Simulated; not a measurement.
Sg14+, configuration [Rn] 5f4 7s2 (not the ground configuration).

All-electron calculation, scalar-relativistic Kohn-Sham, PBE, spin-unpolarised, spherical densities, point nucleus. Program: a radial shooting solver on a logarithmic mesh with Libxc functionals.

Energy parts (eV):
total: -1100994.70
kinetic: 1410801.10
electron-nucleus: -2864237.62
Hartree: 368782.25
exchange-correlation: -16340.42

Orbitals (lengths in bohr, moments of r in powers of bohr; r(max) is where P^2 peaks):
| orbital | occ. | eigenvalue (eV) | r(max) | <r> |
|---|---|---|---|---|
| 1s | 2 | -166858.4 | 0.006025 | 0.01081 |
| 2s | 2 | -33340.83 | 0.03796 | 0.04540 |
| 2p | 6 | -25926.99 | 0.03433 | 0.04466 |
| 3s | 2 | -9033.385 | 0.1090 | 0.1180 |
| 3p | 6 | -7040.843 | 0.1161 | 0.1263 |
| 3d | 10 | -5713.052 | 0.09579 | 0.1159 |
| 4s | 2 | -2728.733 | 0.2416 | 0.2521 |
| 4p | 6 | -2082.570 | 0.2665 | 0.2792 |
| 4d | 10 | -1576.144 | 0.2689 | 0.2880 |
| 4f | 14 | -1086.034 | 0.2277 | 0.2750 |
| 5s | 2 | -899.1317 | 0.4840 | 0.4992 |
| 5p | 6 | -683.1773 | 0.5464 | 0.5670 |
| 5d | 10 | -497.4415 | 0.5982 | 0.6316 |
| 5f | 4 | -320.2242 | 0.6565 | 0.7234 |
| 6s | 2 | -355.8205 | 0.9279 | 0.9513 |
| 6p | 6 | -283.7424 | 1.069 | 1.098 |
| 7s | 2 | -184.8163 | 1.675 | 1.664 |

The highest occupied level is 7s at -184.82 eV. The density falls to 0.001 e/bohr^3 at r = 2.83 bohr.

Run time: the run behind this took 0.21 s on one thread (processor not recorded).
